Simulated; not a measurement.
All values below come from an electronic-structure code with PBE-D3(BJ)/def2-TZVP. No frequencies were computed at this level.

Input:
```yaml
crystal:
  periodic: [false, false, false]
  atoms:
    - { symbol: N, position_ang: [1.993764, 0.258935, -0.166204] }
    - { symbol: C, position_ang: [0.780906, 0.007827, -0.080108] }
    - { symbol: N, position_ang: [-0.330463, 0.669934, -0.548528] }
    - { symbol: C, position_ang: [-1.139826, -0.307572, 0.146437] }
    - { symbol: O, position_ang: [0.032624, -1.0291, 0.48389] }
    - { symbol: H, position_ang: [2.610486, -0.437231, 0.230594] }
    - { symbol: H, position_ang: [-0.461685, 1.664603, -0.599592] }
    - { symbol: H, position_ang: [-1.672669, 0.049238, 1.036704] }
    - { symbol: H, position_ang: [-1.813137, -0.876633, -0.503192] }
basis:
  gaussian: { orbitals: def2-tzvp }
hamiltonian:
  xc: pbe
  dispersion: d3bj
relax:
  max_steps: 150
```

Output:

```
Functional definition: PBE
997 factors; their error is unknown
mean field evaluation 1: about -7147.8615 eV, gradient 7.9e1 eV
mean field evaluation 2: about -7124.0861 eV, gradient 1.2e2 eV
mean field evaluation 4: about -7159.2664 eV, gradient 1.5e1 eV
mean field evaluation 8: about -7159.6965 eV, gradient 2.1e-1 eV
mean field evaluation 16: about -7159.6681 eV, gradient 1.1e-2 eV
mean field -7159.66811174 eV, -263.1129501092 hartree, gradient 6.5e-6 eV, S^2 0.000000; 0 other end points of the search recorded, 0 dependent functions left out
reference -7159.66814642 eV, -263.1129513834 hartree; 19, 19 occupied and 160, 160 virtual orbitals, 997 factors
relax step   1: F+E_penalty+E_count = -7159.82035153 eV  Δ(F+E_penalty+E_count) = +0.000e0 eV  max|allowed force component| = 1.105e0 eV/Å  Δτ_max = 0.0000 Å  (32 SCF iters, accepted)
these checks for a lower state are left out or cut short: starts, cluster_reference, orbital_swaps, neighbouring_geometries, increment
997 factors; their error is unknown
mean field -7159.71535320 eV, -263.1146862007 hartree, gradient 2.4e-5 eV, S^2 0.000000; 0 other end points of the search recorded, 0 dependent functions left out
reference -7159.71538782 eV, -263.1146874730 hartree; 19, 19 occupied and 160, 160 virtual orbitals, 997 factors
relax step   2: F+E_penalty+E_count = -7159.86755585 eV  Δ(F+E_penalty+E_count) = -4.720e-2 eV  max|allowed force component| = 5.960e-1 eV/Å  Δτ_max = 0.0279 Å  (33 SCF iters, accepted)
these checks for a lower state are left out or cut short: starts, cluster_reference, orbital_swaps, neighbouring_geometries, increment
997 factors; their error is unknown
mean field evaluation 32: about -7159.7325 eV, gradient 5.8e-1 eV
mean field -7159.73290230 eV, -263.1153311182 hartree, gradient 2.6e-5 eV, S^2 0.000000; 0 other end points of the search recorded, 0 dependent functions left out
reference -7159.73293674 eV, -263.1153323838 hartree; 19, 19 occupied and 160, 160 virtual orbitals, 997 factors
relax step   3: F+E_penalty+E_count = -7159.88533170 eV  Δ(F+E_penalty+E_count) = -1.778e-2 eV  max|allowed force component| = 1.773e-1 eV/Å  Δτ_max = 0.0210 Å  (33 SCF iters, accepted)
these checks for a lower state are left out or cut short: starts, cluster_reference, orbital_swaps, neighbouring_geometries, increment
997 factors; their error is unknown
mean field -7159.74011452 eV, -263.1155961624 hartree, gradient 2.6e-5 eV, S^2 0.000000; 0 other end points of the search recorded, 0 dependent functions left out
reference -7159.74014879 eV, -263.1155974218 hartree; 19, 19 occupied and 160, 160 virtual orbitals, 997 factors
relax step   4: F+E_penalty+E_count = -7159.89275563 eV  Δ(F+E_penalty+E_count) = -7.424e-3 eV  max|allowed force component| = 2.169e-1 eV/Å  Δτ_max = 0.0366 Å  (33 SCF iters, accepted)
these checks for a lower state are left out or cut short: starts, cluster_reference, orbital_swaps, neighbouring_geometries, increment
997 factors; their error is unknown
mean field -7159.74397650 eV, -263.1157380876 hartree, gradient 1.1e-5 eV, S^2 0.000000; 0 other end points of the search recorded, 0 dependent functions left out
reference -7159.74401052 eV, -263.1157393379 hartree; 19, 19 occupied and 160, 160 virtual orbitals, 997 factors
relax step   5: F+E_penalty+E_count = -7159.89677822 eV  Δ(F+E_penalty+E_count) = -4.023e-3 eV  max|allowed force component| = 1.835e-1 eV/Å  Δτ_max = 0.0385 Å  (33 SCF iters, accepted)
these checks for a lower state are left out or cut short: starts, cluster_reference, orbital_swaps, neighbouring_geometries, increment
997 factors; their error is unknown
mean field -7159.74432996 eV, -263.1157510771 hartree, gradient 2.5e-5 eV, S^2 0.000000; 0 other end points of the search recorded, 0 dependent functions left out
reference -7159.74436401 eV, -263.1157523284 hartree; 19, 19 occupied and 160, 160 virtual orbitals, 997 factors
relax step   6: F+E_penalty+E_count = -7159.89709414 eV  Δ(F+E_penalty+E_count) = -3.159e-4 eV  max|allowed force component| = 1.569e-1 eV/Å  Δτ_max = 0.0126 Å  (34 SCF iters, accepted)
these checks for a lower state are left out or cut short: starts, cluster_reference, orbital_swaps, neighbouring_geometries, increment
997 factors; their error is unknown
mean field evaluation 64: about -7159.7451 eV, gradient 2.5e-5 eV
mean field -7159.74511677 eV, -263.1157799919 hartree, gradient 2.5e-5 eV, S^2 0.000000; 0 other end points of the search recorded, 0 dependent functions left out
reference -7159.74515086 eV, -263.1157812447 hartree; 19, 19 occupied and 160, 160 virtual orbitals, 997 factors
relax step   7: F+E_penalty+E_count = -7159.89787124 eV  Δ(F+E_penalty+E_count) = -7.771e-4 eV  max|allowed force component| = 1.840e-2 eV/Å  Δτ_max = 0.0052 Å  (35 SCF iters, accepted)
these checks for a lower state are left out or cut short: starts, cluster_reference, orbital_swaps, neighbouring_geometries, increment
997 factors; their error is unknown
mean field -7159.74515194 eV, -263.1157812843 hartree, gradient 2.5e-5 eV, S^2 0.000000; 0 other end points of the search recorded, 0 dependent functions left out
reference -7159.74518603 eV, -263.1157825371 hartree; 19, 19 occupied and 160, 160 virtual orbitals, 997 factors
relax step   8: F+E_penalty+E_count = -7159.89790779 eV  Δ(F+E_penalty+E_count) = -3.655e-5 eV  max|allowed force component| = 7.530e-3 eV/Å  Δτ_max = 0.0030 Å  (35 SCF iters, accepted)
997 factors; their error is unknown
mean field evaluation 96: about -7159.7452 eV, gradient 2.9e-3 eV
mean field -7159.74515194 eV, -263.1157812843 hartree, gradient 2.5e-5 eV, S^2 0.000000; 1 other end points of the search recorded, 0 dependent functions left out
reference -7159.74518603 eV, -263.1157825371 hartree; 19, 19 occupied and 160, 160 virtual orbitals, 997 factors
Total energy: -7159.89794188 eV, -263.1213962109 hartree
Atom 0 at     2.019047     0.266949    -0.192272 Å, force    -0.000138    -0.000787    -0.003182 eV/Å
Atom 1 at     0.789895     0.008732    -0.122949 Å, force    -0.006283    -0.002419     0.003125 eV/Å
Atom 2 at    -0.350495     0.656968    -0.623568 Å, force     0.003257     0.004517    -0.001483 eV/Å
Atom 3 at    -1.156952    -0.303981     0.131669 Å, force    -0.000061    -0.005928    -0.007530 eV/Å
Atom 4 at     0.056503    -1.034200     0.471593 Å, force     0.003496    -0.004795     0.001048 eV/Å
Atom 5 at     2.588104    -0.434054     0.289846 Å, force     0.000435     0.001793     0.001206 eV/Å
Atom 6 at    -0.450022     1.663282    -0.506770 Å, force    -0.000910     0.000619    -0.000189 eV/Å
Atom 7 at    -1.656927     0.090105     1.031100 Å, force    -0.002985     0.003143     0.004005 eV/Å
Atom 8 at    -1.839152    -0.913800    -0.478649 Å, force     0.003190     0.003857     0.002999 eV/Å
Dipole moment:    -0.572841     0.091320     0.216602 e Å
```

Cost: about 40 core-seconds (a rough figure).
